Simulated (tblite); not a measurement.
Compound: C8H18Si.
Cartesian coordinates in Å at the GFN2-xTB level; atoms count from 1:
```xyz
27
C8H18Si angstrom
C      2.6396    0.2402    1.8515
C      1.6831   -0.6066    1.0196
C      0.7386    0.2233    0.1409
C      1.5071    1.0281   -0.9053
C     -0.2628   -0.6927   -0.5548
C     -1.1930   -1.5603    0.3071
C     -2.3269   -1.2823   -0.6838
C     -1.5157   -0.0919   -1.2333
Si    -2.1825    1.5703   -0.6006
H      3.2055   -0.3923    2.5323
H      2.0884    0.9697    2.4414
H      3.3458    0.7700    1.2181
H      2.2592   -1.2842    0.3845
H      1.0820   -1.2197    1.6941
H      0.1884    0.9180    0.7859
H      2.1828    0.3794   -1.4599
H      2.0901    1.8190   -0.4416
H      0.8170    1.4845   -1.6103
H      0.2825   -1.3215   -1.2662
H     -0.9065   -2.6016    0.4462
H     -1.3830   -1.1075    1.2790
H     -2.4437   -2.0832   -1.4132
H     -3.3022   -1.0593   -0.2538
H     -1.4514   -0.0648   -2.3244
H     -2.3753    1.5424    0.8516
H     -3.4893    1.7690   -1.2354
H     -1.2979    2.6804   -0.9573
```

Method: GFN2-xTB as coded in tblite; computed harmonic values from a numerical Hessian at the method's own geometry, unscaled. Against measured fundamentals such values can be off by several per cent, at times by over 20. Modes of hydrogen on silicon can be 10 to 20 % off. One conformer, not necessarily the lowest.

Harmonic wavenumbers (cm⁻¹): 65.9, 79.8, 114.3, 124.2, 148.1, 190.7, 197.2, 227.6, 265.7, 283.4, 338.4, 396.9, 428.0, 489.6, 527.1, 573.4, 683.3, 708.3, 783.1, 799.1, 805.9, 807.7, 834.2, 884.2, 920.6, 977.5, 992.5, 1014.8, 1020.8, 1031.5, 1047.7, 1075.4, 1102.7, 1108.3, 1156.1, 1157.8, 1183.0, 1197.9, 1217.9, 1221.2, 1247.8, 1256.1, 1259.1, 1274.4, 1283.6, 1316.4, 1349.7, 1369.0, 1411.6, 1414.6, 1480.9, 1493.1, 1498.8, 1500.2, 1504.4, 1507.6, 1518.4, 2239.3, 2248.1, 2260.3, 2918.7, 2924.3, 2936.6, 2965.2, 2977.9, 2983.9, 2994.8, 3000.8, 3005.2, 3024.2, 3028.1, 3031.8, 3039.9, 3046.3, 3049.7.

A = 1998, B = 845.7, C = 706.9 MHz; mass 142.118 u (most abundant isotopes); point group C1, symmetry number 1.

Problem. What is the zero-point energy?

Solution. Half the sum of the wavenumbers: 51771 cm⁻¹ = 148.02 kcal/mol.

Problem. Entropy at 400 K, 1 bar (ideal gas, RRHO, classical rotation)?

Solution. Translation 42.25, rotation 30.85, vibration 48.05: S = 121.2 cal/(mol K).

Problem. And Cp and H(400 K) − H(0)?

Solution. Cp = 61.36 cal/(mol K), of which vibrations give 53.41 (their classical limit is 75 R = 149.0); H(400 K) − H(0) = 13.54 kcal/mol without the zero-point energy, 10.36 from vibrations.

Problem. Which modes carry the vibrational entropy at 400 K?

Solution. 65.9 cm⁻¹: 4.85; 79.8 cm⁻¹: 4.47; 114.3 cm⁻¹: 3.77; 124.2 cm⁻¹: 3.60; 148.1 cm⁻¹: 3.26; 190.7 cm⁻¹: 2.77 cal/(mol K); the other 69 give 25.31 together.

Problem. Blend soft modes into free rotors: weight 1/[1 + (100 cm⁻¹/ν̃)⁴] for the oscillator and the rest for a rotor with moment μB/(μ + B), μ = h/(8π²ν), B = 10⁻⁴⁴ kg m². What vibrational entropy results?

Solution. 45.59 cal/(mol K) in place of 48.05, which changes −T·S at 400 K by +0.99 kcal/mol.

Problem. How do the functions run with temperature in this model?

Solution. 
```tsv
T (K)	S (cal/(mol K))	Cp (cal/(mol K))	H − H(0) (kcal/mol)	G − H(0) (kcal/mol)	ln q(vib)
100	71.1	21.3	1.37	-5.73	1.62
200	89.6	33.4	4.11	-13.81	4.72
300	105.6	47.0	8.12	-23.58	7.91
500	136.3	74.2	20.34	-47.79	14.42
800	177.7	102.0	47.12	-95.05	24.23
1000	201.8	114.2	68.80	-133.05	30.50
```

q(vib) and H(0) count from the zero-point level.

Problem. What must be added to the electronic energy to get the Gibbs energy at 400 K and 1 bar?

Solution. ZPE + [H(400 K) − H(0)] − T·S = 148.02 + 13.54 − 48.46 = 113.10 kcal/mol.

Hindered rotation and anharmonicity are outside this model. Other conformers, if any are populated, would add a mixing term that is left out. The structure is chiral; the term R ln 2 for an equal mix with its mirror image is left out.

Time and hardware: the GFN2-xTB harmonic vibrations run behind this (27 atoms in its input) took 4.9 s of wall time on one thread of Intel Xeon at 2.5 GHz. The host was shared with other jobs, which can slow a run.
